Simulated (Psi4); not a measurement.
The aim was a calculation of I (SMILES [I+]), charge +1, triplet (core potentials on I) with HF/def2-SVP (Psi4).

Psi4 was given this input:
```
memory 2 GB

molecule {
1 3
I     0.00000000    0.00000000    0.00000000
}

set {
  basis def2-svp
  reference uhf
  max_iter df
}

energy('scf')
print_variables()
```

What the program printed (banner, timings and long lists left out):

```
Error: option MAX_ITER is not contained in the list of available options.

Error: option MAX_ITER is not contained in the list of available options.

Did you mean? MAXITER

Did you mean? MAXITER

Traceback (most recent call last):
  File "psi4", line 375, in <module>
  File "<string>", line 22, in <module>

RuntimeError:
Fatal Error: MAX_ITER is not a valid option.
The most recent 5 function calls were:

psi::PsiException::PsiException(std::__cxx11::basic_string<char, std::char_traits<char>, std::allocator<char> >, char const*, int)

Printing out the relevant lines from the Psithon --> Python processed input file:
    I     0.00000000    0.00000000    0.00000000
    """)
    core.IO.set_default_namespace("")
    core.set_global_option("BASIS", "def2-svp")
    core.set_global_option("REFERENCE", "uhf")
--> core.set_global_option("MAX_ITER", "df")
    energy('scf')
    print_variables()

!----------------------------------------------------------------------------------!
!                                                                                  !
! Fatal Error: MAX_ITER is not a valid option.                                     !
! The most recent 5 function calls were:                                           !
! psi::PsiException::PsiException(std::__cxx11::basic_string<char,                 !
!     std::char_traits<char>, std::allocator<char> >, char const*, int)            !
!                                                                                  !
!----------------------------------------------------------------------------------!
```

What went wrong, and how is it mended?

An option was typed that Psi4 doesn't have. The program stops before any SCF cycle: `Fatal Error: MAX_ITER is not a valid option.`. Mend: drop it, or use the name from the manual with a value that fits.
```diff
   reference uhf
-  max_iter df
 }
```
The mended run converges to -296.29709 Eh.
